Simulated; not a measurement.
Values are calculated unless marked as measured or tabulated.
The francium anion Fr- inside a hard spherical wall (all orbitals vanish at R), configuration held at [Rn] 7s2 and not refilled when levels cross. Code: a radial shooting solver on a logarithmic mesh with Libxc functionals. Model: scalar-relativistic Kohn-Sham, LDA (Slater exchange, VWN5 correlation), spin-unpolarised, spherical densities, finite nucleus; Fermi nuclear charge, rms radius 5.6951 fm. Eigenvalues in eV, with the zero of energy where the potential of the charges vanishes at infinity; a dash marks a level that is unbound or too diffuse for the functional's potential to be trusted. A positive occupied level is held by the wall or, in an anion where self-interaction has pushed it up, behind a barrier. The pressure on the wall is -dE/dV.

R (bohr)	E (hartree)	kinetic (hartree)	e(5d)	e(6s)	e(6p)	e(7s)	e(7p, empty)	e(6d, empty)	pressure (GPa)
15	-24235.9952	27869.814	-53.593	-24.535	-8.240	0.949	2.095	2.702	0.0167
10	-24235.9639	27869.936	-52.318	-23.273	-7.017	2.044	3.996	4.339	0.395
7	-24235.8241	27870.424	-50.053	-21.100	-4.983	5.048	8.970	7.310	5.17
6	-24235.6575	27871.036	-48.355	-19.566	-3.581	7.912	13.475	9.546	16.2
5	-24235.2327	27872.667	-44.999	-16.715	-0.903	14.160	22.649	13.808	64.5
4	-24233.8906	27877.732	-37.496	-10.630	5.446	30.402	44.330	23.702	350
3.5	-24232.1504	27883.946	-30.632	-4.863	12.171	48.282	66.643	34.032	937
2.5	-24219.4113	27926.330	-2.223	26.069	51.589	148.60	183.92	91.409	10500
1.5	-24101.5132	28278.788	130.23	267.49	340.60	730.56	817.07	434.72	365000

Cost: 9 timed runs behind this took 0.09 to 0.1 s of wall time each (median 0.09 s), on one thread (processor not recorded).
